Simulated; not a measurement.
CaF, charge +1, triplet, at a GFN2-xTB geometry of the parent state (such geometries of metal compounds can be far from the true shape) (a state made from the parent by changing its charge; the spin is typed, not shown lowest).

The program was given this input:
Input:
```yaml
crystal:
  periodic: [false, false, false]
  atoms:
    - {symbol: Ca, position_ang: [-0.00000000, -0.00000000, -0.57526226]}
    - {symbol: F, position_ang: [0.00000000, 0.00000000, 1.27836059]}
basis:
  gaussian:
    orbitals: def2-SVP
hamiltonian:
  xc: b3lyp
total_charge: 1
magnetization: {spin_polarized: false, initial_magnetization: 2}
```

Predict the total energy from B3LYP/def2-SVP.

-776.8540 Eh

What number of basis functions does B3LYP/def2-SVP give?

38

Roughly what does it cost on one core?

roughly 10 core-seconds.
